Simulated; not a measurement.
The numbers below are computed, except where a source is named.
Pa+, 90 electrons, occupied as [Rn] 5f2 6d1 7s1 (not the ground configuration). Level of theory: Dirac Kohn-Sham, BLYP, spin-unpolarised, spherical densities, finite nucleus; open shells are shared between the two j in proportion to 2j + 1; Fermi nuclear charge, rms radius 5.6995 fm (a radial shooting solver on a logarithmic mesh with Libxc functionals).

Spin-orbit splittings of the eigenvalues, e(l+1/2) - e(l-1/2), with zeta = 2 splitting/(2l+1) and mean radii in bohr:

| shell | occ. | splitting (eV) | zeta (eV) | <r> j=l-1/2 | <r> j=l+1/2 |
|---|---|---|---|---|---|
| 2p | 6 | 3626 | 2417 | 0.04660 | 0.05669 |
| 3p | 6 | 832.9 | 555.3 | 0.1406 | 0.1588 |
| 3d | 10 | 170.0 | 68.01 | 0.1370 | 0.1424 |
| 4p | 6 | 215.9 | 143.9 | 0.3242 | 0.3605 |
| 4d | 10 | 39.84 | 15.93 | 0.3579 | 0.3689 |
| 4f | 14 | 10.27 | 2.934 | 0.3597 | 0.3652 |
| 5p | 6 | 50.30 | 33.53 | 0.7115 | 0.7909 |
| 5d | 10 | 7.414 | 2.966 | 0.8916 | 0.9201 |
| 5f | 2 | 0.7059 | 0.2017 | 1.563 | 1.618 |
| 6p | 6 | 8.187 | 5.458 | 1.695 | 1.932 |
| 6d | 1 | 0.5410 | 0.2164 | 2.962 | 3.103 |

Cost: the calculation behind this needed 0.24 s of wall time on one thread (processor not recorded).
